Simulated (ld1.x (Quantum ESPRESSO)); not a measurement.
PW91 RRKJ dataset for neptunium, fully relativistic all-electron reference.

Input for ld1.x (Quantum ESPRESSO) 7.5:

```
&input
   title='Np', zed=93., rel=2, dft='PW91', iswitch=3,
   config='[Rn] 5f4 6d1 7s2 7p0', rel_dist='average',
   nld=7, rlderiv=4.35, eminld=-6.0, emaxld=5.0, deld=0.02
 /
 &inputp
   pseudotype=2, tm=.false., lloc=0,
   nlcc=.true., new_core_ps=.true., rcore=1.65,
   file_pseudopw='Np.UPF', file_wfcaegen='ae.wfc', file_wfcncgen='nc.wfc', file_beta='beta', file_chi='chi'
 /
4
6P  2  1   6.00   0.00  2.60  2.60  0.0
6D  3  2   1.00   0.00  4.00  4.00  0.0
5F  4  3   4.00   0.00  1.65  1.65  0.0
6S  1  0   2.00   0.00  2.30  2.30  0.0
 &test
   configts(1)='5f4 6s2 6p6 6d1 7s2 7p0'
 /
```

Command:

```bash
ld1.x < Np.in > Np.out
```

Output (shortened: banner, matrices, multipoles, cross overlaps and the repeated all-electron block are left out):

```
Program LD1 v.7.5
 classical turning point too close to mesh           7           0          -1
 classical turning point too close to mesh           7           1           1
 classical turning point too close to mesh           7           1          -2
     --------------------------- All-electron run ----------------------------

     Np
     dirac relativistic calculation

     atomic number is 93.00
     dft =PW91   lsd =0 sic =0 latt =0  beta=0.20 tr2=1.0E-14
     Exchange-correlation= PW91
                           (   1   4   2   2   0   0   0)
     mesh =1293 r(mesh) = 101.23054 a.u. xmin = -7.00 dx = 0.01250
     1 Ry =  13.60569312 eV, c = 137.03599908

     n l j   nl                  e(Ry)          e(Ha)          e(eV)
     Spin orbit split results
     1 0 0.5 1S 1( 2.00)     -8742.4720     -4371.2360   -118947.3915
     2 0 0.5 2S 1( 2.00)     -1639.4396      -819.7198    -22305.7123
     2 1 0.5 2P 1( 2.00)     -1580.9733      -790.4867    -21510.2379
     2 1 1.5 2P 1( 4.00)     -1283.8126      -641.9063    -17467.1606
     3 0 0.5 3S 1( 2.00)      -415.3465      -207.6732     -5651.0764
     3 1 0.5 3P 1( 2.00)      -388.8638      -194.4319     -5290.7612
     3 1 1.5 3P 1( 4.00)      -320.1939      -160.0970     -4356.4601
     4 0 0.5 4S 1( 2.00)      -106.5752       -53.2876     -1450.0295
     4 1 0.5 4P 1( 2.00)       -94.6233       -47.3117     -1287.4156
     4 1 1.5 4P 1( 4.00)       -76.6206       -38.3103     -1042.4759
     3 2 1.5 3D 1( 4.00)      -278.6136      -139.3068     -3790.7309
     3 2 2.5 3D 1( 6.00)      -264.7756      -132.3878     -3602.4550
     5 0 0.5 5S 1( 2.00)       -23.8514       -11.9257      -324.5151
     5 1 0.5 5P 1( 2.00)       -19.1792        -9.5896      -260.9461
     5 1 1.5 5P 1( 4.00)       -14.8588        -7.4294      -202.1642
     4 2 1.5 4D 1( 4.00)       -57.6950       -28.8475      -784.9803
     4 2 2.5 4D 1( 6.00)       -54.3978       -27.1989      -740.1203
     6 0 0.5 6S 1( 2.00)        -3.6557        -1.8278       -49.7381
     5 2 1.5 5D 1( 4.00)        -8.0395        -4.0197      -109.3825
     5 2 2.5 5D 1( 6.00)        -7.3970        -3.6985      -100.6411
     4 3 2.5 4F 1( 6.00)       -29.5142       -14.7571      -401.5607
     4 3 3.5 4F 1( 8.00)       -28.6469       -14.3234      -389.7606
     6 1 0.5 6P 1( 2.00)        -2.2987        -1.1493       -31.2752
     6 1 1.5 6P 1( 4.00)        -1.5932        -0.7966       -21.6768
     5 3 2.5 5F 1( 1.71)        -0.3473        -0.1736        -4.7251
     5 3 3.5 5F 1( 2.29)        -0.2765        -0.1382        -3.7614
     6 2 1.5 6D 1( 0.40)        -0.1936        -0.0968        -2.6346
     6 2 2.5 6D 1( 0.60)        -0.1557        -0.0778        -2.1182
     7 0 0.5 7S 1( 2.00)        -0.3202        -0.1601        -4.3566
     7 1 0.5 7P 1( 0.00)        -0.1199        -0.0600        -1.6319
     7 1 1.5 7P 1( 0.00)        -0.0772        -0.0386        -1.0503
     Averaged results
     1 0     1S 1( 2.00)     -8742.4720     -4371.2360   -118947.3915
     2 0     2S 1( 2.00)     -1639.4396      -819.7198    -22305.7123
     2 1     2P 1( 6.00)     -1382.8662      -691.4331    -18814.8530
     3 0     3S 1( 2.00)      -415.3465      -207.6732     -5651.0764
     3 1     3P 1( 6.00)      -343.0839      -171.5419     -4667.8938
     4 0     4S 1( 2.00)      -106.5752       -53.2876     -1450.0295
     4 1     4P 1( 6.00)       -82.6215       -41.3107     -1124.1224
     3 2     3D 1(10.00)      -270.3108      -135.1554     -3677.7654
     5 0     5S 1( 2.00)       -23.8514       -11.9257      -324.5151
     5 1     5P 1( 6.00)       -16.2989        -8.1495      -221.7582
     4 2     4D 1(10.00)       -55.7167       -27.8583      -758.0643
     6 0     6S 1( 2.00)        -3.6557        -1.8278       -49.7381
     5 2     5D 1(10.00)        -7.6540        -3.8270      -104.1376
     4 3     4F 1(14.00)       -29.0186       -14.5093      -394.8178
     6 1     6P 1( 6.00)        -1.8284        -0.9142       -24.8763
     5 3     5F 1( 4.00)        -0.3068        -0.1534        -4.1744
     6 2     6D 1( 1.00)        -0.1709        -0.0854        -2.3248
     7 0     7S 1( 2.00)        -0.3202        -0.1601        -4.3566
     7 1     7P 1( 0.00)        -0.0914        -0.0457        -1.2442

     final scf error:  2.7E-15 reached in  35 iterations

     Etot =  -57763.514742 Ry,  -28881.757371 Ha, -785912.655279 eV

     Ekin =   71333.997793 Ry,   35666.998896 Ha,  970548.483203 eV
     Encl = -149613.701372 Ry,  -74806.850686 Ha,-2035598.107865 eV
     Eh   =   21497.671714 Ry,   10748.835857 Ha,  292490.724200 eV
     Exc  =    -981.482876 Ry,    -490.741438 Ha,  -13353.754817 eV

     normalization and overlap integrals

     s(1S/1S) =  1.000000  <r> =   0.0134  <r2> =    0.0003  r(max) =   0.0080
     s(2S/2S) =  1.000000  <r> =   0.0555  <r2> =    0.0037  r(max) =   0.0476
     s(2P/2P) =  1.000000  <r> =   0.0449  <r2> =    0.0026  r(max) =   0.0344
     s(2P/2P) =  1.000000  <r> =   0.0553  <r2> =    0.0037  r(max) =   0.0431
     s(3S/3S) =  1.000000  <r> =   0.1447  <r2> =    0.0241  r(max) =   0.1343
     s(3P/3P) =  1.000000  <r> =   0.1359  <r2> =    0.0217  r(max) =   0.1246
     s(3P/3P) =  1.000000  <r> =   0.1546  <r2> =    0.0278  r(max) =   0.1430
     s(4S/4S) =  1.000000  <r> =   0.3143  <r2> =    0.1117  r(max) =   0.2989
     s(4P/4P) =  1.000000  <r> =   0.3125  <r2> =    0.1113  r(max) =   0.2952
     s(4P/4P) =  1.000000  <r> =   0.3493  <r2> =    0.1386  r(max) =   0.3304
     s(3D/3D) =  1.000000  <r> =   0.1332  <r2> =    0.0208  r(max) =   0.1100
     s(3D/3D) =  1.000000  <r> =   0.1387  <r2> =    0.0224  r(max) =   0.1142
     s(5S/5S) =  1.000000  <r> =   0.6532  <r2> =    0.4771  r(max) =   0.6249
     s(5P/5P) =  1.000000  <r> =   0.6789  <r2> =    0.5176  r(max) =   0.6408
     s(5P/5P) =  1.000000  <r> =   0.7580  <r2> =    0.6449  r(max) =   0.7081
     s(4D/4D) =  1.000000  <r> =   0.3456  <r2> =    0.1377  r(max) =   0.3182
     s(4D/4D) =  1.000000  <r> =   0.3566  <r2> =    0.1463  r(max) =   0.3262
     s(6S/6S) =  1.000000  <r> =   1.4388  <r2> =    2.3130  r(max) =   1.3230
     s(5D/5D) =  1.000000  <r> =   0.8464  <r2> =    0.8137  r(max) =   0.7633
     s(5D/5D) =  1.000000  <r> =   0.8744  <r2> =    0.8684  r(max) =   0.7925
     s(4F/4F) =  1.000000  <r> =   0.3448  <r2> =    0.1392  r(max) =   0.2773
     s(4F/4F) =  1.000000  <r> =   0.3502  <r2> =    0.1434  r(max) =   0.2843
     s(6P/6P) =  1.000000  <r> =   1.6095  <r2> =    2.9140  r(max) =   1.4440
     s(6P/6P) =  1.000000  <r> =   1.8549  <r2> =    3.8804  r(max) =   1.6362
     s(5F/5F) =  1.000000  <r> =   1.3926  <r2> =    2.4328  r(max) =   1.0049
     s(5F/5F) =  1.000000  <r> =   1.4430  <r2> =    2.6389  r(max) =   1.0304
     s(6D/6D) =  1.000000  <r> =   3.1146  <r2> =   11.6906  r(max) =   2.2931
     s(6D/6D) =  1.000000  <r> =   3.3562  <r2> =   13.6662  r(max) =   2.4410
     s(7S/7S) =  1.000000  <r> =   3.9931  <r2> =   18.0642  r(max) =   3.4209
     s(7P/7P) =  1.000000  <r> =   5.3852  <r2> =   33.4069  r(max) =   4.3379
     s(7P/7P) =  1.000000  <r> =   6.3947  <r2> =   46.9211  r(max) =   5.1034

     ------------------------ End of All-electron run ------------------------

     --------------------- Generating NC pseudopotential ---------------------

      Generating local pot.: lloc=0, matching radius rcloc =   2.3000

      Computing core charge for nlcc:

       r > 1.66 : true rho core
      Core charge pseudized with two Bessel functions
      Integrated core pseudo-charge :  10.15

     Fully relativistic calculation: |psi|^2

     Wfc 6P LC norm =  0.99975567 SC norm =  0.00024433 missing  0.00000000

     Wfc 6P LC norm =  0.99981582 SC norm =  0.00018417 missing  0.00000002

     Wfc 6D LC norm =  0.99993456 SC norm =  0.00006542 missing  0.00000001

     Wfc 6D LC norm =  0.99994374 SC norm =  0.00005500 missing  0.00000126

     Wfc 5F LC norm =  0.99967323 SC norm =  0.00032677 missing  0.00000000

     Wfc 5F LC norm =  0.99969015 SC norm =  0.00030979 missing  0.00000006

      Wfc   6P  rcut= 2.631  Estimated cut-off energy=       26.89 Ry
      This function has    0 nodes for 0 < r <    2.631

      Wfc   6P  rcut= 2.631  Estimated cut-off energy=       26.46 Ry
      This function has    0 nodes for 0 < r <    2.631

      Wfc   6D  rcut= 4.024  Estimated cut-off energy=       14.53 Ry
      This function has    0 nodes for 0 < r <    4.024

      Wfc   6D  rcut= 4.024  Estimated cut-off energy=       14.48 Ry
      This function has    0 nodes for 0 < r <    4.024

      Wfc   5F  rcut= 1.636  Estimated cut-off energy=      110.68 Ry
      This function has    0 nodes for 0 < r <    1.636

      Wfc   5F  rcut= 1.636  Estimated cut-off energy=      110.56 Ry
      This function has    0 nodes for 0 < r <    1.636

     ------------------- End of pseudopotential generation -------------------

 classical turning point too close to mesh           7           0          -1
 classical turning point too close to mesh           7           1           1
 classical turning point too close to mesh           7           1          -2
     Computing logarithmic derivative in   4.36523
     Message from routine compute phi:
     negative determinant

      ld=  -0.793418 f2ae  1.144081 faenor  0.662966
     Message from routine compute phi:
     negative determinant

      ld=  -0.109713 f2ae -0.159406 faenor  0.472959
     Computing logarithmic derivative in   4.36523
     Computing the partial wave expansion
       no projector for channel:   0
     R is outside the sphere for l=    1 j= 0.50
     R is outside the sphere for l=    1 j= 1.50
     R is outside the sphere for l=    2 j= 1.50
     R is outside the sphere for l=    2 j= 2.50
     R is outside the sphere for l=    3 j= 2.50
     R is outside the sphere for l=    3 j= 3.50

     ---------------------- Testing the pseudopotential ----------------------

     Np
     dirac relativistic calculation

     atomic number is 93.00   valence charge is 15.00
     dft =PW91   lsd =0 sic =0 latt =0  beta=0.20 tr2=1.0E-14
     mesh =1293 r(mesh) = 101.23054 xmin = -7.00 dx = 0.01250

     n l  j  nl             e AE (Ry)       e PS (Ry)    De AE-PS (Ry)
     4 3 2.5 5F   1( 1.71)       -0.34729       -0.30776       -0.03953  !
     4 3 3.5 5F   1( 2.29)       -0.27645       -0.23799       -0.03846  !
     1 0 0.5 6S   1( 2.00)       -3.65568       -3.61621       -0.03947  !
     2 1 0.5 6P   1( 2.00)       -2.29869       -2.26483       -0.03386  !
     2 1 1.5 6P   1( 4.00)       -1.59322       -1.56537       -0.02784  !
     3 2 1.5 6D   1( 0.40)       -0.19364       -0.18021       -0.01343  !
     3 2 2.5 6D   1( 0.60)       -0.15569       -0.14355       -0.01213  !
     2 0 0.5 7S   1( 2.00)       -0.32020       -0.42767        0.10746  !
     3 1 0.5 7P   1( 0.00)       -0.11994       -0.10137       -0.01858  !
     3 1 1.5 7P   1( 0.00)       -0.07719       -0.07830        0.00110

     eps = 8.4E-15  iter = 23

     Etot =  -57763.514742 Ry,  -28881.757371 Ha, -785912.655279 eV
     Etotps =  -139.518472 Ry,     -69.759236 Ha,   -1898.245521 eV

     Ekin =      60.042651 Ry,      30.021325 Ha,     816.921883 eV
     Encl =    -251.698004 Ry,    -125.849002 Ha,   -3424.525800 eV
     Ehrt =     108.533687 Ry,      54.266843 Ha,    1476.676034 eV
     Ecxc =     -32.197381 Ry,     -16.098691 Ha,    -438.067692 eV
     (Ecc =     -13.707557 Ry,      -6.853778 Ha,    -186.500814 eV)
     Epseu=     -24.199425 Ry,     -12.099712 Ha,    -329.249947 eV

     ---------------------- End of pseudopotential test ----------------------
```

An occupied level of the Bessel-basis test differs from the generator's by 1.03 Ry, so cutoffs and ghosts were not judged. The potential misses its own reference levels by up to 1.5 eV, so it is not fit for use. ld1.x takes every shell without a wave as core, so the model core holds the 7s electrons as well and exchange and correlation see them twice. This cancels in the reference configuration, but the file is broken for other ones, and its errors say nothing about a proper core correction.

Generation and configuration tests took about 11 s on one core of a shared server CPU.
